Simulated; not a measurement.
Input:

```yaml
crystal:
  periodic: [false, false, false]
  atoms:
    - { symbol: Ta, position_ang: [0.0, 0.0, 0.0] }
    - { symbol: "N", position_ang: [2.51, 0.0, 0.0] }
    - { symbol: H, position_ang: [3.04, -0.5118, 0.762] }
    - { symbol: H, position_ang: [3.04, 0.5118, -0.762] }
    - { symbol: O, position_ang: [0.0, 0.0, 2.02] }
    - { symbol: H, position_ang: [-0.2547, -0.9174, 2.3571] }
    - { symbol: O, position_ang: [0.0, 0.0, -2.02] }
    - { symbol: H, position_ang: [-0.6343, -0.71, -2.3571] }
    - { symbol: F, position_ang: [-0.965, 1.6714, 0.0] }
    - { symbol: F, position_ang: [-0.965, -1.6714, 0.0] }
    - { symbol: F, position_ang: [0.7032, 1.7429, 1.2003] }
    - { symbol: H, position_ang: [1.9054, 1.1525, 0.7936] }
basis:
  gaussian: { orbitals: def2-SVP }
hamiltonian:
  xc: b3lyp
relax:
  f_tol: 0.15
  max_steps: 25
  restrain:
    - { distance: [0, 10], at: 1.93, k: 30.0 }
    - { distance: [11, 1], at: 1.06, k: 30.0 }
    - { distance: [0, 1], at: 3.36, k: 30.0 }
    - { distance: [11, 10], at: 2.12, k: 30.0 }
```

Run as:

```bash
$ dft run input.yaml --threads 4 --pin off --max-ram 5120MiB --backend cpu --events-out ev --progress --plain --runs-dir out
```

Hardware: 4 threads of Arm Neoverse V1, on a shared host.

Roughly how long does this run take, and how much memory?

43 s, with a peak of 0.43 GiB, for 12 ionic steps.
